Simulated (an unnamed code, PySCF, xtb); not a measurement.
Isomers of CH2B2. Isolated molecules, 0 K electronic values unless said otherwise. Strings in code marks are SMILES.

Quantity: electronic energy of isomers of CH2B2 relative to `B=C=B`, in kcal/mol.

Level 1: PBE0-D3(BJ)/def2-TZVP (PySCF)
Level 2: PBE0/cc-pVTZ // PBE0-D3(BJ)/def2-TZVP (unnamed code)
Level 3: r2SCAN0/cc-pVTZ // PBE0-D3(BJ)/def2-TZVP (unnamed code)
Level 4: GFN2-xTB (xtb)

```
species   level 2  level 3  level 4
--------  -------  -------  -------
`B1=CB1`     20.5     21.7     32.0
```

### Question
What does level 1 give for each?

### Answer

- `B1=CB1`: 20.6
